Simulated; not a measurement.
Total energies of Ti(fmdH)3 (C3H9N6Ti) from the program at PBE0-D4/def2-TZVP, gas phase (1 Eh = 27.2114 eV = 2625.5 kJ/mol). The reference geometry is relaxed at r2SCAN-D4/def2-SVP.

```csv
state,geometry,energy (Eh)
charge 0 doublet,reference,-1297.31560
charge 1 singlet,reference,-1297.09492
charge 1 singlet,relaxed at r2SCAN-D4/def2-SVP,-1297.11252
free Ti atom (triplet),–,-849.14317
free N atom (quartet),–,-54.54382
free C atom (triplet),–,-37.80537
free H atom (doublet),–,-0.50104
```

(1) Work out the vertical ionisation energy to the singlet.

(2) How much does the charge 1 singlet relax, and what is the adiabatic ionisation energy?

(3) What is the binding energy per atom against free atoms?

(1) E(charge 1 singlet) − E(charge 0 doublet) = -1297.09492 − (-1297.31560) = 0.22068 Eh = 6.01 eV. For comparison, −ε of the highest occupied level of the spin that leaves is 4.46 eV at this level, 1.55 eV less.

(2) Relaxation: -1297.09492 − (-1297.11252) = 0.01760 Eh = 0.48 eV. Adiabatic ionisation energy: 0.20308 Eh = 5.53 eV, without zero-point energy. 

(3) Atoms: 1 × (-849.14317) + 6 × (-54.54382) + 3 × (-37.80537) + 9 × (-0.50104) = -1294.33156 Eh. Binding: -1294.33156 − (-1297.31560) = 2.98404 Eh = 81.20 eV, or 4.27 eV for each of 19 atoms (no zero-point energy, no counterpoise term).

Timing: 3 timed runs behind this (PBE0-D4/def2-TZVP single point; inputs of 19 atoms) took 12 s to 1.8 min of wall time each, on 4 threads of Arm Neoverse V2. Launch command: `dft run in.yaml --threads 4 --pin off --events-out ev --progress --plain --max-ram 6963MiB`. The hosts were shared with other jobs. The program was a development build.
